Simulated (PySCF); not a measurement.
Identify the unknown among the candidates.

All candidates are C7H7N.

| technique | computed result |
| --- | --- |
| Triplet | lowest triplet excitation (Tamm–Dancoff): 3.29 eV [TDA CAM-B3LYP/def2-SVPD] |
| UV, first state | lowest singlet excitation: 4.71 eV (263 nm, f = 0.002) [TDDFT CAM-B3LYP/def2-SVPD] |
| Rotational structure | rotational constants A, B, C: 5.380, 1.656, 1.266 GHz [GFN2-xTB] |
| Polarisability | 89.7 au [CAM-B3LYP/def2-SVPD] |
| Dipole | 1.88 D [CAM-B3LYP/def2-SVPD] |
| UV, strongest line | among the 8 lowest singlet transitions: S7 at 6.98 eV (178 nm, f = 0.358) [TDDFT CAM-B3LYP/def2-SVPD] |

The electronic properties come from PySCF, for the isolated species, density fitting. Levels stand in brackets. The structure is a single GFN2-xTB conformer in the gas phase; no vibrational or solvent corrections.

**Question.** Which candidate is it?
A. `C=Cc1ccccn1`
B. `C=C=Cn1cccc1`
C. `C=Cc1ccncc1`

**Answer.** A. It is `C=Cc1ccccn1`. Numbering: `[CH2:1]=[CH:2][c:3]1[cH:4][cH:5][cH:6][cH:7][n:8]1`. Its formula, C7H7N, gives 5 degrees of unsaturation: 1 ring and 4 π bonds in the structure found (Kekulé form). The optimised geometry has point group Cs and is an asymmetric top.

The others, at the same levels:
- `C=C=Cn1cccc1` fails: its computed lowest triplet excitation (Tamm–Dancoff) is 3.95 eV (against 3.29 eV), strongest line among the 8 lowest singlet transitions is S3 at 5.75 eV (215 nm, f = 0.420) (against S7 at 6.98 eV) and static isotropic polarisability is 93.1 au (against 89.7 au).
- `C=Cc1ccncc1` fails: its computed strongest line among the 8 lowest singlet transitions is S6 at 6.75 eV (184 nm, f = 0.429) (against S7 at 6.98 eV) and dipole moment is 2.53 D (against 1.88 D).

Each candidate is one conformer, not necessarily the lowest. Dipoles, sizes and rotational constants follow the conformer. The torsions of the flexible species, by atom-mapped SMILES:
- `[CH2:1]=[CH:2][c:3]1[cH:4][cH:5][cH:6][cH:7][n:8]1`: C1–C2–C3–C4 180°
- `[CH2:1]=[C:2]=[CH:3][n:4]1[cH:5][cH:6][cH:7][cH:8]1`: C2–C3–N4–C5 0°
- `[CH2:1]=[CH:2][c:3]1[cH:4][cH:5][n:6][cH:7][cH:8]1`: C1–C2–C3–C4 0°

Run times: 3 timed runs behind this (TDDFT CAM-B3LYP/def2-SVPD; inputs of 15 atoms) needed 42 to 46 s of wall time each, on one thread (processor not recorded).
